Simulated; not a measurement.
All-electron atom: U20+ in [Xe] 4f14 5d4 (the NIST ground configuration).

All-electron calculation, scalar-relativistic Kohn-Sham, BLYP, spin-polarised, spherical densities, finite nucleus; open shells are filled with parallel spins first (spin-orbit coupling, left out, can overturn this in heavy ions); Fermi nuclear charge, rms radius 5.8571 fm. Program: a radial shooting solver on a logarithmic mesh with Libxc functionals.

Energy parts (eV):
| part | energy |
|---|---|
| total | -757145.50 |
| kinetic | 889815.17 |
| electron-nucleus | -1884471.91 |
| Hartree | 249932.57 |
| exchange-correlation | -12421.33 |

Orbitals (lengths in bohr, moments of r in powers of bohr; <r^-3> diverges for s and p1/2; r(90%) holds 90 % of the orbital's charge):
| orbital | occ. | eigenvalue (eV) | <1/r> | <r^-3> | r(90%) |
|---|---|---|---|---|---|
| 1s up | 1 | -116368.3 | 122.5 | - | 0.0253 |
| 1s down | 1 | -116368.3 | 122.5 | - | 0.0253 |
| 2s up | 1 | -22117.25 | 28.90 | - | 0.0896 |
| 2s down | 1 | -22116.19 | 28.90 | - | 0.0896 |
| 2p up | 3 | -18464.08 | 24.16 | 47510 | 0.0874 |
| 2p down | 3 | -18463.17 | 24.16 | 47510 | 0.0874 |
| 3s up | 1 | -5905.176 | 10.66 | - | 0.217 |
| 3s down | 1 | -5904.720 | 10.66 | - | 0.217 |
| 3p up | 3 | -4890.137 | 9.325 | 11540 | 0.227 |
| 3p down | 3 | -4889.639 | 9.325 | 11540 | 0.227 |
| 3d up | 5 | -4007.105 | 8.654 | 1283 | 0.214 |
| 3d down | 5 | -4006.305 | 8.653 | 1283 | 0.214 |
| 4s up | 1 | -1817.309 | 4.664 | - | 0.457 |
| 4s down | 1 | -1816.320 | 4.663 | - | 0.457 |
| 4p up | 3 | -1484.323 | 4.110 | 3055 | 0.496 |
| 4p down | 3 | -1483.387 | 4.109 | 3053 | 0.496 |
| 4d up | 5 | -1148.737 | 3.719 | 310.8 | 0.526 |
| 4d down | 5 | -1147.625 | 3.720 | 310.8 | 0.525 |
| 4f up | 7 | -793.5780 | 3.386 | 69.98 | 0.541 |
| 4f down | 7 | -792.3701 | 3.389 | 70.11 | 0.539 |
| 5s up | 1 | -710.9336 | 2.176 | - | 0.904 |
| 5s down | 1 | -705.8675 | 2.186 | - | 0.902 |
| 5p up | 3 | -600.8437 | 1.924 | 820.1 | 0.999 |
| 5p down | 3 | -595.0807 | 1.930 | 827.5 | 0.998 |
| 5d up | 4 | -481.0747 | 1.691 | 77.50 | 1.12 |
| 5d down | 0 | -475.1053 | 1.692 | 77.71 | 1.12 |
| 6s up | 0 | -372.8061 | 1.202 | - | 1.59 |
| 6s down | 0 | -370.0253 | 1.185 | - | 1.60 |
| 6p up | 0 | -327.8770 | 1.083 | 312.4 | 1.74 |
| 6p down | 0 | -326.1881 | 1.068 | 302.2 | 1.75 |

The highest occupied level is 5d up at -481.07 eV. For comparison, the ionisation energy in NIST's Atomic Spectra Database is 497 eV (theoretical). In exact Kohn-Sham theory the highest level is minus the ionisation energy; the functional's error, spin-orbit coupling or QED terms that a run lacks, the filling of open shells and the uncertainty of a tabulated value can all part the two. The electron density at the nucleus is 6.768e+06 e/bohr^3 (large components only). The density falls to 0.001 e/bohr^3 at r = 1.77 bohr. The spin density at the nucleus is -91.48 e/bohr^3 (1s -2.45, 2s -21.40, 3s 1.73, 4s 18.85, 5s -88.22). Summed over all electrons, <r^2> = 12.03 bohr^2, which gives a Langevin (diamagnetic) susceptibility term of -9.53 x 10^-6 cm^3/mol. Spin moment in Bohr magnetons: 4.

Cost: the run behind this needed 0.23 s (wall time) on one thread (processor not recorded).
